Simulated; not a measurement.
C2H3NSe, SMILES `N#CC[SeH]`, 7 atoms. Total charge 0; spin multiplicity 1. Correlated methods include outer-core shells of Se, which these sets cover unevenly. Scalar relativity is left out up to krypton. All runs use 2 threads of an Arm Neoverse V2 on a shared host. Correlated methods freeze the cores.

Question: Give the basis size and wall time and peak host memory of each of these runs. RHF-MP2/def2-QZVPP energy; RKS PBE0-D4/def2-QZVPP energy; RKS B2PLYP (frozen core)/def2-TZVPP energy; RKS PBE0-D4/def2-SVP energy; direct RPA on PBE orbitals/def2-TZVPP energy; RHF-CCSD(T)/def2-TZVPP energy; RKS ωB97M-V/def2-QZVPP energy; RHF-CCSD(T)/def2-SVP energy; RKS PBE0-D4/def2-TZVP frequencies; RKS r2SCANh-D4/def2-TZVPP energy; RKS ωB97M-V/def2-SVP energy; RKS BLYP-D4/def2-TZVPP energy. (An estimate is asked.)

Answer: the program gave: Other jobs shared the machine, so times are rough.

| level | job | functions | wall time | peak host memory (GiB) |
| --- | --- | --- | --- | --- |
| RKS PBE0-D4/def2-SVP | energy | 89 | 1.2 s | 0.16 |
| RKS BLYP-D4/def2-TZVPP | energy | 183 | 2 s | 0.19 |
| direct RPA on PBE orbitals/def2-TZVPP | energy | 183 | 4.2 s | 0.34 |
| RHF-CCSD(T)/def2-SVP | energy | 89 | 4.3 s | 0.31 |
| RKS ωB97M-V/def2-SVP | energy | 89 | 4.8 s | 0.24 |
| RKS r2SCANh-D4/def2-TZVPP | energy | 183 | 5 s | 0.41 |
| RKS B2PLYP (frozen core)/def2-TZVPP | energy | 183 | 5.5 s | 0.39 |
| RKS PBE0-D4/def2-QZVPP | energy | 350 | 7 s | 0.95 |
| RKS ωB97M-V/def2-QZVPP | energy | 350 | 17 s | 1.1 |
| RHF-MP2/def2-QZVPP | energy | 350 | 19 s | 1.4 |
| RHF-CCSD(T)/def2-TZVPP | energy | 183 | 77 s | 1.9 |
| RKS PBE0-D4/def2-TZVP | frequencies | 159 | 93 s | 0.34 |
